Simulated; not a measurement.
All-electron atom: the neodymium ion Nd5+ in [Kr] 4d10 4f2 5s2 5p5. Calculated with a radial shooting solver on a logarithmic mesh with Libxc functionals: scalar-relativistic Kohn-Sham, SCAN, spin-polarised, spherical densities, finite nucleus; open shells are filled with parallel spins first (spin-orbit coupling, left out, can overturn this in heavy ions); meta-GGA in the generalised Kohn-Sham scheme; Fermi nuclear charge, rms radius 4.9123 fm.

Unscreened Slater integrals over Kohn-Sham orbitals (cm^-1). They are taken over the spin-up orbitals.

\begin{tabular}{lr}
integral & value \\ \hline
F0(4f,4f) & 228890 \\
F2(4f,4f) & 110450 \\
F4(4f,4f) & 69618 \\
F6(4f,4f) & 50175 \\
F0(4f,5p) & 152470 \\
F2(4f,5p) & 55741 \\
G2(4f,5p) & 28004 \\
G4(4f,5p) & 22266 \\
F0(4f,5s) & 165510 \\
G3(4f,5s) & 31705 \\
F0(4f,4d) & 252000 \\
F2(4f,4d) & 122140 \\
F4(4f,4d) & 78255 \\
G1(4f,4d) & 144380 \\
G3(4f,4d) & 90803 \\
G5(4f,4d) & 64249 \\
F0(5p,5p) & 128610 \\
F2(5p,5p) & 70204 \\
F0(5p,5s) & 135030 \\
G1(5p,5s) & 91971 \\
F0(5p,4d) & 158760 \\
F2(5p,4d) & 48064 \\
G1(5p,4d) & 13858 \\
G3(5p,4d) & 13637 \\
F0(5s,5s) & 142940 \\
F0(5s,4d) & 173520 \\
G2(5s,4d) & 19478 \\
F0(4d,4d) & 283390 \\
F2(4d,4d) & 144520 \\
F4(4d,4d) & 96814 \\
\end{tabular}

Derived for the open shells (J is the average intra-shell exchange parameter used in DFT+U). 4f: F4/F2 = 0.630, F6/F2 = 0.454, J = (286 F2 + 195 F4 + 250 F6)/6435 = 8968 cm^-1. 5p: J = F2/5 = 14040 cm^-1.

Timing: the run behind this needed 0.29 s (wall time) on one thread (processor not recorded).
